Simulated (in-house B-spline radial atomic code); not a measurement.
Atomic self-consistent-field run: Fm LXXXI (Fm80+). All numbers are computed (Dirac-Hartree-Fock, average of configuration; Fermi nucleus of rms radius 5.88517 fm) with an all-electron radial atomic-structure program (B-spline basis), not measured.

Command:
```bash
python run_scf.py task.json out
```
Settings (nuclear radius in fm, mass in u):
```
Z                100
configuration    [Ar] 3d2
hamiltonian      dirac
method           hf
spin_polarised   False
nucleus          fermi
rms_radius       5.88517
atomic_mass      257.09511
speed_of_light   137.035999084
```

Output (hartree, bohr):
```
 radial grid: 52 intervals, B-splines of order 8, outer radius 0.855 bohr

 iter        energy (Eh)    residual
    1      -26843.124700    1.88e+01
    2      -26910.773167    5.49e-01
    3      -26910.892727    2.63e-01
    4      -26910.919777    1.26e-01
    5      -26910.927673    5.77e-03
    6      -26910.927692    1.61e-05
    7      -26910.927692    2.11e-07

 total energy                    -26910.92769
 kinetic                           36464.9628
 electron-nucleus                 -65671.4818
 electron-electron                  2295.5913

 first-order corrections (not in the total)
   Gaunt                            48.1362
   retardation                      -4.5235
   frequency dependence             -1.4348
   self-energy                      48.6050
   Uehling                         -13.9668
   Wichmann-Kroll                    0.8113
   recoil                            0.0365

 orbital      occ     eigenvalue          <r>       <r^2>       <1/r>     <1/r^3>       r_max    small
 1s1/2      2.000     -5517.9838    0.0120025 0.000204992     143.419           -    0.006922  1.55e-01
 2s1/2      2.000     -1275.6024     0.049129  0.00293194     37.2722           -     0.04239  3.77e-02
 2p1/2      2.000     -1243.3764    0.0392719  0.00197682     37.2178           -     0.02947  3.78e-02
 2p3/2      4.000     -1025.3918     0.050354  0.00308603     25.3206     48863.7     0.03934  3.10e-02
 3s1/2      2.000      -493.6011     0.123588   0.0176068     14.0965           -      0.1173  1.43e-02
 3p1/2      2.000      -480.2492     0.114948   0.0155145     13.9963           -      0.1077  1.42e-02
 3p3/2      4.000      -422.6961     0.132171   0.0202839     10.7829     14213.5      0.1254  1.23e-02
 3d3/2      0.800      -407.5989     0.112233   0.0146231     10.6477     2613.87     0.09463  1.21e-02
 3d5/2      1.200      -396.0665     0.117205   0.0158311     10.0596     1918.62     0.09913  1.17e-02

 Slater integrals (Eh)
   F0(3p1/2,3p1/2)               7.863861
   F0(3p1/2,3p3/2)               7.256394
   G2(3p1/2,3p3/2)               3.241345
   F0(3p1/2,3d3/2)               7.860959
   G1(3p1/2,3d3/2)               4.328426
   F0(3p1/2,3d5/2)               7.694104
   G3(3p1/2,3d5/2)               2.766750
   F0(3p3/2,3p3/2)               6.806630
   F2(3p3/2,3p3/2)               3.349479
   F0(3p3/2,3d3/2)               7.258513
   F2(3p3/2,3d3/2)               3.359386
   G1(3p3/2,3d3/2)               3.324786
   G3(3p3/2,3d3/2)               2.259135
   F0(3p3/2,3d5/2)               7.130066
   F2(3p3/2,3d5/2)               3.384860
   G1(3p3/2,3d5/2)               3.456257
   G3(3p3/2,3d5/2)               2.351640
   F0(3d3/2,3d3/2)               8.053730
   F2(3d3/2,3d3/2)               4.117257
   F0(3d3/2,3d5/2)               7.875165
   F2(3d3/2,3d5/2)               4.053951
   G2(3d3/2,3d5/2)               3.894328
   G4(3d3/2,3d5/2)               2.522529
   F0(3d5/2,3d5/2)               7.712682
   (list cut)
```


For the Dirac Hamiltonian the kinetic term is c α·p + (β - 1)c².

A run of the calculation behind this took 0.66 s (wall time) on one thread (processor not recorded).
